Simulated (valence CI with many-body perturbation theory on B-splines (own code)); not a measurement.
# Pa8+: electric-dipole lines

Level of theory: valence CI with perturbative core correlation (CI+MBPT): five valence electrons over a frozen Dirac-Fock core [Xe] 4f14 5d10, radial functions for each j: 7 s, 7 p, 7 d, 7 f, 4 g, 2 h, with the one-electron correlation potential Σ1 (screened to all orders), the two-electron term Σ2, the three-electron term Σ3, Breit, model QED; selected single and double excitations, second order for the rest, scaled by the run's own slope (own B-spline code, finite nucleus).

No measured spectrum was set against this ion. As an estimate, levels hold to about 250 cm⁻¹ or 0.2 % of their energy and the worst to 1 %, as in measured heavy ions of charge 2 to 7; those with d or f electrons hold less well. Among the levels kept, up to 1800 cm⁻¹ of a level comes from second order outside the variational space, and about a tenth of that is noise between levels of different J, which matters for small intervals.

Lines 251 to 300 of 521 in falling wavelength, among levels below 53.334 eV, chosen from the strongest by gf and those to the six lowest levels. Wavelengths and rates use the calculated energies, so an error of 400 cm⁻¹ moves a line at 41.27 nm by 0.17 % and its rate by three times that or more. Electric multipoles are in the length gauge, E1 and E2 with the static RPA response of the core. Weak lines are less certain than strong ones. Lines between different terms over intervals too small for the method are left out, as are lines whose strength nearly cancels. Where a level lies close to another of its J and parity, the split of strength between their lines is uncertain. The highest levels of a list are the least certain.

Levels are named by their leading jj configuration (3d3/2^4 stands for four electrons in 3d with j = 3/2), which in mixed levels can hold well under half, so a name can repeat and another be missing. Letters in brackets count levels of one name in rising energy.

| λ vac (nm) | Upper | Lower | A (s⁻¹) | S (a.u.) |
| --- | --- | --- | --- | --- |
| 41.27 | (5f7/2 6s^2 6p1/2 6d5/2) J=9/2 [b] | (5f7/2 6s^2 6p1/2 6p3/2) J=7/2 [b] | 1.23e+09 | 4.25e-01 |
| 41.25 | (5f5/2 6s^2 6p1/2 6d3/2) J=7/2 [b] | (5f5/2 6s^2 6p1/2 6p3/2) J=5/2 [a] | 1.83e+09 | 5.07e-01 |
| 41.24 | (6s^2 6p3/2^2 6d3/2) J=3/2 [a] | (5f5/2 6s^2 6p1/2 6p3/2) J=3/2 [a] | 3.91e+09 | 5.42e-01 |
| 41.22 | (5f5/2 5f7/2 6s 6p1/2^2) J=9/2 [a] | (5f7/2 6s^2 6p1/2 6p3/2) J=9/2 [a] | 1.42e+09 | 4.92e-01 |
| 41.16 | (5f5/2 6s^2 6p1/2 6d5/2) J=5/2 [b] | (5f5/2 6s^2 6p1/2 6p3/2) J=3/2 [a] | 3.65e+09 | 7.54e-01 |
| 41.12 | (6s^2 6p1/2 6p3/2 6d5/2) J=7/2 [b] | (5f5/2 6s^2 6p1/2^2) J=5/2 | 1.55e+10 | 4.25e+00 |
| 41.11 | (5f5/2 6s^2 6p1/2 6d3/2) J=5/2 [b] | (5f5/2 6s^2 6p1/2 6p3/2) J=5/2 [a] | 7.96e+08 | 1.64e-01 |
| 41.10 | (5f5/2 6s 6p1/2 6p3/2^2) J=7/2 [c] | (5f5/2 6s^2 6p1/2 6p3/2) J=5/2 [b] | 3.91e+09 | 1.07e+00 |
| 41.03 | (6s^2 6p3/2^2 6d5/2) J=9/2 | (5f5/2 6s^2 6p1/2 6p3/2) J=7/2 [a] | 2.35e+09 | 8.03e-01 |
| 41.00 | (6s^2 6p3/2^2 6d5/2) J=7/2 | (5f5/2 6s^2 6p1/2 6p3/2) J=5/2 [a] | 6.97e+08 | 1.90e-01 |
| 40.97 | (5f7/2 6s^2 6p1/2 6d3/2) J=7/2 [b] | (5f7/2 6s^2 6p1/2 6p3/2) J=7/2 [a] | 2.34e+09 | 6.35e-01 |
| 40.95 | (5f5/2 6s 6p1/2 6p3/2^2) J=9/2 [c] | (5f7/2 6s^2 6p1/2 6p3/2) J=9/2 [a] | 1.04e+09 | 3.51e-01 |
| 40.88 | (5f5/2 5f7/2 6s 6p1/2^2) J=7/2 [b] | (5f7/2 6s^2 6p1/2 6p3/2) J=7/2 [b] | 2.01e+09 | 5.41e-01 |
| 40.85 | (6s^2 6p1/2 6p3/2 6d3/2) J=5/2 [b] | (6s^2 6p1/2 6p3/2^2) J=3/2 | 2.15e+09 | 4.35e-01 |
| 40.80 | (5f5/2 6s 6p1/2 6p3/2^2) J=9/2 [d] | (5f7/2 6s^2 6p1/2 6p3/2) J=7/2 [b] | 2.19e+09 | 7.34e-01 |
| 40.78 | (5f5/2 5f7/2 6s 6p1/2^2) J=9/2 [a] | (5f7/2 6s^2 6p1/2 6p3/2) J=7/2 [a] | 5.93e+08 | 1.99e-01 |
| 40.76 | (6s^2 6p1/2 6p3/2 6d5/2) J=3/2 [c] | (6s^2 6p1/2 6p3/2^2) J=1/2 | 4.64e+09 | 6.21e-01 |
| 40.76 | (5f5/2 5f7/2 6s 6p1/2^2) J=5/2 | (5f5/2 6s^2 6p1/2 6p3/2) J=5/2 [b] | 4.32e+09 | 8.67e-01 |
| 40.76 | (5f5/2 6s^2 6p1/2 6d5/2) J=5/2 [a] | (5f5/2 6s^2 6p1/2 6p3/2) J=5/2 [a] | 9.64e+08 | 1.93e-01 |
| 40.75 | (5f7/2^2 6s 6p1/2^2) J=13/2 [b] | (5f7/2 6s^2 6p1/2 6p3/2) J=11/2 | 9.68e+09 | 4.53e+00 |
| 40.74 | (5f7/2 6s^2 6p1/2 6d5/2) J=5/2 | (5f5/2 6s^2 6p1/2 6p3/2) J=3/2 [a] | 1.03e+09 | 2.05e-01 |
| 40.72 | (5f5/2 5f7/2 6s 6p1/2^2) J=9/2 [a] | (5f5/2 6s^2 6p1/2 6p3/2) J=9/2 | 1.02e+09 | 3.41e-01 |
| 40.72 | (5f5/2 5f7/2 6s 6p1/2^2) J=7/2 [a] | (5f7/2 6s^2 6p1/2 6p3/2) J=7/2 [a] | 1.10e+09 | 2.93e-01 |
| 40.70 | (5f7/2 6s 6p1/2 6p3/2^2) J=7/2 [c] | (5f5/2 6s^2 6p1/2 6p3/2) J=5/2 [b] | 2.39e+09 | 6.36e-01 |
| 40.62 | (5f7/2 6s 6p1/2 6p3/2^2) J=5/2 [b] | (5f5/2 6s^2 6p1/2 6p3/2) J=3/2 [a] | 7.73e+08 | 1.53e-01 |
| 40.54 | (5f7/2 6s 6p1/2^2 6p3/2) J=3/2 | (5f5/2 6s^2 6p1/2^2) J=5/2 | 1.99e+09 | 2.62e-01 |
| 40.52 | (5f5/2 6s 6p1/2 6p3/2^2) J=9/2 [c] | (5f7/2 6s^2 6p1/2 6p3/2) J=7/2 [a] | 3.00e+09 | 9.87e-01 |
| 40.52 | (5f5/2 6s^2 6p1/2 6d5/2) J=5/2 [b] | (5f5/2 6s^2 6p1/2 6p3/2) J=5/2 [a] | 7.20e+09 | 1.42e+00 |
| 40.51 | (5f5/2 6s 6p1/2^2 6p3/2) J=7/2 [b] | (5f7/2 6s^2 6p1/2^2) J=7/2 | 1.63e+08 | 4.28e-02 |
| 40.48 | (5f5/2 6s^2 6p1/2 6d5/2) J=11/2 | (5f5/2 6s^2 6p1/2 6p3/2) J=9/2 | 1.58e+10 | 6.21e+00 |
| 40.46 | (5f5/2 6s 6p1/2 6p3/2^2) J=9/2 [c] | (5f5/2 6s^2 6p1/2 6p3/2) J=9/2 | 9.04e+08 | 2.95e-01 |
| 40.45 | (5f7/2 6s^2 6p1/2 6d5/2) J=9/2 [a] | (5f5/2 6s^2 6p1/2 6p3/2) J=7/2 [a] | 1.77e+09 | 5.78e-01 |
| 40.41 | (5f5/2 5f7/2 6s 6p1/2^2) J=7/2 [b] | (5f5/2 6s^2 6p1/2 6p3/2) J=5/2 [b] | 8.96e+08 | 2.34e-01 |
| 40.38 | (5f7/2 6s 6p1/2^2 6p3/2) J=5/2 [a] | (6s^2 6p1/2 6p3/2^2) J=5/2 | 3.35e+09 | 6.54e-01 |
| 40.34 | (5f7/2 6s 6p1/2 6p3/2^2) J=3/2 [c] | (5f5/2 6s^2 6p1/2 6p3/2) J=3/2 [a] | 7.54e+09 | 9.77e-01 |
| 40.33 | (6s^2 6p1/2^2 6d5/2) J=5/2 | (6s^2 6p1/2^2 6p3/2) J=3/2 | 1.76e+10 | 3.41e+00 |
| 40.33 | (5f7/2 6s 6p1/2 6p3/2^2) J=7/2 [c] | (5f7/2 6s^2 6p1/2 6p3/2) J=5/2 [a] | 1.14e+09 | 2.94e-01 |
| 40.26 | (5f5/2 6s^2 6p1/2 6d5/2) J=5/2 [b] | (5f5/2 6s^2 6p1/2 6p3/2) J=7/2 [a] | 7.75e+08 | 1.50e-01 |
| 40.26 | (5f5/2 6s^2 6p1/2 6d5/2) J=3/2 | (5f5/2 6s^2 6p1/2 6p3/2) J=3/2 [b] | 1.96e+09 | 2.52e-01 |
| 40.21 | (5f5/2 5f7/2 6s 6p1/2^2) J=5/2 | (5f5/2 6s^2 6p1/2 6p3/2) J=3/2 [b] | 2.43e+09 | 4.68e-01 |
| 40.18 | (5f7/2 6s^2 6p1/2 6d5/2) J=9/2 [b] | (5f7/2 6s^2 6p1/2 6p3/2) J=9/2 [a] | 3.35e+09 | 1.07e+00 |
| 40.14 | (5f5/2 6s^2 6p1/2 6d5/2) J=1/2 [b] | (5f5/2 6s^2 6p1/2 6p3/2) J=3/2 [b] | 8.73e+09 | 5.57e-01 |
| 40.10 | (5f7/2 6s^2 6p1/2 6d5/2) J=5/2 | (5f5/2 6s^2 6p1/2 6p3/2) J=5/2 [a] | 3.70e+09 | 7.07e-01 |
| 40.09 | (6s^2 6p3/2^2 6d3/2) J=7/2 | (5f5/2 6s^2 6p1/2 6p3/2) J=7/2 [a] | 1.46e+09 | 3.71e-01 |
| 40.08 | (6s^2 6p3/2^2 6d5/2) J=5/2 | (5f5/2 6s^2 6p1/2 6p3/2) J=5/2 [b] | 9.61e+08 | 1.83e-01 |
| 40.06 | (5f5/2 5f7/2 6s 6p1/2^2) J=3/2 | (5f7/2 6s^2 6p1/2 6p3/2) J=5/2 [a] | 5.87e+09 | 7.46e-01 |
| 40.05 | (5f5/2 6s 6p1/2 6p3/2^2) J=7/2 [c] | (5f7/2 6s^2 6p1/2 6p3/2) J=7/2 [a] | 1.10e+09 | 2.78e-01 |
| 40.03 | (5f7/2 6s 6p1/2 6p3/2^2) J=7/2 [b] | (5f5/2 6s^2 6p1/2 6p3/2) J=7/2 [a] | 9.55e+08 | 2.42e-01 |
| 39.99 | (5f7/2 6s^2 6p1/2 6d5/2) J=11/2 | (5f7/2 6s^2 6p1/2 6p3/2) J=9/2 [a] | 1.99e+10 | 7.52e+00 |
| 39.99 | (5f7/2 6s 6p1/2 6p3/2^2) J=5/2 [b] | (5f5/2 6s^2 6p1/2 6p3/2) J=5/2 [a] | 4.57e+09 | 8.66e-01 |

Cost: the run behind this needed 20 min on one thread of Intel Xeon 6975P-C (Granite Rapids). The host was shared with other jobs, which can slow a run.
